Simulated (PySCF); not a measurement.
Values are calculated unless marked as measured or tabulated.
SiGeH4Cl

SiGeH4Cl is a small molecule (built as: Si site whose three back bonds go to GeH3, Cl, H), neutral, doublet. The structure, one conformer, was relaxed in the gas phase by PBE0-D3(BJ)/def2-SVP. No frequency run checks that it is a minimum.

SMILES: Cl[SiH][GeH3]

Coordinates in Å:
```
Si1     1.412    0.494   -0.472
Ge2    -0.878    0.046    0.010
Cl3     2.559   -1.148    0.093
H4      1.949    1.690    0.255
H5     -1.071   -0.290    1.501
H6     -1.344   -1.148   -0.840
H7     -1.716    1.286   -0.349
```

EPR values by unrestricted B3LYP, IGLO-III on Cl Si, def2-TZVP-core on Ge, pcH-1 on H (-core: s and p functions uncontracted, three tight s functions added).

Predict g and the largest hyperfine couplings. Where does the spin sit?

g = 2.0020, 2.0075, 2.0115. The spin sits on Si1 (81 %, bonded to 1 Cl + 1 Ge + 1 H) by Mulliken populations.
```json
{"atom": "Si1", "isotope": "29Si", "isotropic (MHz)": "-559.7", "dipolar, principal values (MHz)": "-153.3, 76.4, 76.9"}
{"atom": "H5", "isotope": "1H", "isotropic (MHz)": "75.0", "dipolar, principal values (MHz)": "-1.9, -0.3, 2.2"}
{"atom": "H4", "isotope": "1H", "isotropic (MHz)": "64.3", "dipolar, principal values (MHz)": "-8.4, 0.9, 7.6"}
{"atom": "Cl3", "isotope": "35Cl", "isotropic (MHz)": "12.4", "dipolar, principal values (MHz)": "-19.6, -17.7, 37.3"}
{"atom": "Ge2", "isotope": "73Ge", "isotropic (MHz)": "-28.3", "dipolar, principal values (MHz)": "-7.1, 3.0, 4.1"}
{"atom": "H6", "isotope": "1H", "isotropic (MHz)": "-6.8", "dipolar, principal values (MHz)": "-2.3, -1.2, 3.5"}
```

How do the isotropic couplings move with BHandHLYP?

Si1 -559.7 to -595.8 MHz, H5 75.0 to 72.7 MHz, H4 64.3 to 64.6 MHz, Cl3 12.4 to 16.0 MHz.

Hyperfine couplings lack scalar relativity, which matters from Cu on.

The 2 runs behind this took 120 s in all, one thread each of Intel Xeon on a shared host, launched as `OMP_NUM_THREADS=1 python cluster_run.py task.json out`.
